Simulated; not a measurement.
Reactions of `FC([SiH3])([SiH3])Cl`.

Program: an electronic-structure code. Geometries: PBE0-D4/def2-TZVP. ΔE: electronic, gas phase. CCSD(T)/CBS adds triple-zeta CCSD(T) − MP2 to the extrapolated MP2 energy (def2 sets, frozen cores). This one scheme is used for every species. DFT in def2-TZVPP. One conformer a species, not always the lowest.

```csv
reaction,ωB97M-V (kJ/mol),HF/CBS(def2) (kJ/mol),CCSD(T)/CBS(def2) (kJ/mol)
`FC([SiH3])([SiH3])Cl` + H₂O → `OC(F)([SiH3])[SiH3]` + HCl,6,-1,14
`FC([SiH3])([SiH3])Cl` → `FC([SiH3])Cl` + `[SiH2]`,218,190,222
`FC([SiH3])([SiH3])Cl` + H–F → `FC(F)([SiH3])Cl` + SiH₄,28,8,43
`FC([SiH3])([SiH3])Cl` → `F[SiH2]C[SiH2]Cl`,-420,-451,-429
```

Largest T1 diagnostic: 0.014, for `[SiH2]`.

Wall-clock times of runs on species here: CCSD(T)/def2-TZVPP single point (10 runs), 0.25 s to 3.8 min each. They ran on 2 to 4 threads of various AMD EPYC and Arm Neoverse processors (where recorded). Some shared hosts; development build.
